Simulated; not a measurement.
Results of a calculation; reference values are marked as such.
Species: Fr I. Configuration: [Rn] 7s1.

Code: a radial shooting solver on a logarithmic mesh with Libxc functionals. Model: Dirac Kohn-Sham, LDA (Slater exchange, Perdew-Wang correlation), spin-unpolarised, spherical densities, finite nucleus; Fermi nuclear charge, rms radius 5.6951 fm.

Energy parts (eV):
| part | energy |
|---|---|
| total | -661395.28 |
| kinetic | 787121.91 |
| electron-nucleus | -1687978.25 |
| Hartree | 250894.67 |
| exchange-correlation | -11433.61 |

Orbitals (lengths in bohr, moments of r in powers of bohr; r(max) is where P^2 peaks; r(90%) holds 90 % of the orbital's charge):
orbital  occ.  eigenvalue (eV)      <r>    r(max)  r(90%)       <r^4>
1s1/2       2        -101024.3  0.01481  0.008962  0.0273   2.633e-07
2s1/2       2        -18466.01  0.06152   0.05281  0.0969  0.00003672
2p1/2       2        -17790.73  0.05013   0.03816  0.0843  0.00002129
2p3/2       4        -14885.01  0.05968   0.04647  0.0970  0.00003697
3s1/2       2        -4553.821   0.1600    0.1487   0.236    0.001314
3p1/2       2        -4243.779   0.1507    0.1380   0.228    0.001124
3p3/2       4        -3584.599   0.1680    0.1547   0.251    0.001683
3d3/2       4        -3076.835   0.1453    0.1194   0.226    0.001083
3d5/2       6        -2939.335   0.1505    0.1239   0.233    0.001218
4s1/2       2        -1100.465   0.3503    0.3324   0.502     0.02767
4p1/2       2        -962.7839   0.3497    0.3288   0.507     0.02859
4p3/2       4        -795.7675   0.3853    0.3619   0.557     0.04172
4d3/2       4        -571.8035   0.3852    0.3509   0.572     0.04567
4d5/2       6        -540.7161   0.3962    0.3608   0.588     0.05089
4f5/2       6        -247.5946   0.3945    0.3117   0.618     0.06268
4f7/2       8        -239.9702   0.4002    0.3161   0.626     0.06622
5s1/2       2        -220.6440   0.7503    0.7047    1.06      0.5626
5p1/2       2        -169.8472   0.7886    0.7304    1.13      0.7082
5p3/2       4        -133.7948   0.8720    0.8042    1.25       1.062
5d3/2       4         -60.3235    1.017    0.8937    1.50       2.190
5d5/2       6         -55.3311    1.050    0.9201    1.55       2.501
6s1/2       2         -28.4552    1.763     1.579    2.53       18.01
6p1/2       2         -15.7519    2.052     1.772    3.01       35.67
6p3/2       4         -11.1318    2.356     2.006    3.48       63.85
7s1/2       1          -2.3337    5.396     4.529    8.01        1745

The highest occupied level is 7s1/2 at -2.334 eV. The electron density at the nucleus is 4.069e+06 e/bohr^3. Summed over all electrons, <r^2> = 99.48 bohr^2, which gives a Langevin (diamagnetic) susceptibility term of -78.8 x 10^-6 cm^3/mol.

Timing: the run behind this took 0.18 s on one thread (processor not recorded).
